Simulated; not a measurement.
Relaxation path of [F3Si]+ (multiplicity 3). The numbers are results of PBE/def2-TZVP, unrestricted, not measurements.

```xyz
4

F      1.5369    -0.0122     0.0279
Si    -0.0078     0.0298     0.0051
F     -0.7326     1.3229    -0.0163
F     -0.7965    -1.3405    -0.0167
```
Charge +1, spin multiplicity 3.

Energy above the end point at the optimiser's evaluations (trial steps that it rejected included):

(evaluation, kcal/mol): (1, 54.81); (2, 25.11); (3, 6.46); (4, 1.74); (5, 1.24); (6, 1.13); (7, 1.12); (8, 1.10); (9, 0.99); (10, 0.73); (11, 0.52); (12, 4.66); (13, 0.02); (14, 0.02); (15, 0.00); (16, 0.00); (17, 0.00)

Distances along the way (Å):

| evaluation | F1–Si2 | Si2–F4 | Si2–F3 |
|---|---|---|---|
| 1 | 1.55 | 1.58 | 1.48 |
| 4 | 1.66 | 1.68 | 1.63 |
| 7 | 1.64 | 1.65 | 1.63 |
| 10 | 1.68 | 1.65 | 1.61 |
| 13 | 1.70 | 1.69 | 1.57 |
| 17 | 1.69 | 1.69 | 1.56 |

Outcome: the intended bonds are there; minimum (Cs). At this level the state lies 112.9 kcal/mol above the end found at multiplicity 1. <S²> = 2.00.
